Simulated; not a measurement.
The numbers below are computed, except where a source is named.
Q: These are the eigenvalues of the occupied orbitals of an atom or ion with whole-number occupations (hartree). Code: a radial shooting solver on a logarithmic mesh with Libxc functionals. Model: scalar-relativistic Kohn-Sham, LB94 model potential, spin-polarised, spherical densities, finite nucleus; Fermi nuclear charge, rms radius of each element as measured or else 0.836 A^(1/3) + 0.57 fm.

| orbital | eigenvalue |
|---|---|
| 1s down | -5135.234 |
| 1s up | -5135.234 |
| 2s down | -998.9954 |
| 2s up | -998.9943 |
| 2p down | -809.2812 |
| 2p up | -809.2802 |
| 3s up | -267.4151 |
| 3s down | -267.4083 |
| 3p up | -215.6506 |
| 3p down | -215.6416 |
| 3d up | -175.6318 |
| 3d down | -175.6260 |
| 4s up | -79.86748 |
| 4s down | -79.84888 |
| 4p up | -63.04083 |
| 4p down | -63.02910 |
| 4d up | -47.81025 |
| 4d down | -47.80024 |
| 4f up | -32.33253 |
| 4f down | -32.31798 |
| 5s up | -27.29923 |
| 5s down | -27.29508 |
| 5p up | -21.76300 |
| 5p down | -21.74473 |
| 5d up | -16.40373 |
| 5d down | -16.37176 |
| 6s up | -12.54222 |
| 6s down | -12.48184 |
| 5f up | -11.21566 |

Which element is it, and in what charge state? The configuration may be excited. Open shells, if any, are filled with parallel spins first.

A: Z = 99, einsteinium, charge +16: Es16+ in [Hg] 5f3. The list shows which subshells hold electrons but not how many an open one holds; the 1s level, -5135.2 hartree, gives Z - s = 101.3 by -(Z - s)^2/2, which with screening and relativity narrows Z to a few neighbours, and the depths of the outer levels then fix element, charge and occupations together.

Time and hardware: the run behind this took 0.38 s on one thread (processor not recorded).
